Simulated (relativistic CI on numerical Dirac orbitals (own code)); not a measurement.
## What each ingredient does to the levels of Fl LIX

Base calculation: Dirac-Coulomb-Breit CI, KLI orbitals optimised for each configuration, QED by a radiative potential, unscaled Slater integrals.

Configuration list (outside the closed core [Ar] 3d10): 4s2 4p6 4d10 4f10, 4s2 4p6 4d9 4f11, 4s2 4p6 4d8 4f12, 4s2 4p6 4d10 4f9 5s, 4s2 4p5 4d10 4f11, 4s2 4p6 4d10 4f8 5s2, 4s2 4p4 4d10 4f12, 4s 4p6 4d10 4f11, 4s2 4p5 4d9 4f12, 4p6 4d10 4f12, 4s 4p6 4d9 4f12. Levels of other configurations are missing.

Variants: (1) Breit term removed; (2) one mean potential for all configurations. Shifts of the energy above 4s2 4p6 4d10 4f10 5I_8, in cm⁻¹, for the lowest level and the first level of each name with at least 55 % of one term (blank where a level changes its place among those of its configuration and J or its character, or is not in the variant):

```tsv
Level	Base	Δ(1)	Δ(2)
4s2 4p6 4d10 4f10 5I_8	0	0	0
4s2 4p6 4d10 4f10 3P_0	313187	-16904	-371
4s2 4p6 4d10 4f10 5I_7	336270	+6253	+234
4s2 4p6 4d10 4f10 3L_9	414966	+14827	+142
4s2 4p6 4d10 4f10 3M_10	449424	+19187	+114
4s2 4p6 4d10 4f10 3P_1	689646	-5855	-189
4s2 4p6 4d10 4f10 5I_6	699553	+12766	+421
4s2 4p6 4d10 4f10 5F_2	758071	+6698	+340
4s2 4p6 4d10 4f10 3M_9	783145	+25011	+345
```

At this charge energies of transitions that change n are usually good to better than 1 %, and those within a shell (Δn = 0) to a few per cent.

Ionisation energy from the two ground configurations alone: base 3635.17 eV; Breit term removed 3636.05 eV.

LS names give the leading component of a level, which can be under half, so a name can repeat, a term be missing and a line seem to break the LS rules.

Run times: 3 timed runs behind this took 0.91 to 1.2 s of wall time each, on one thread (processor not recorded).
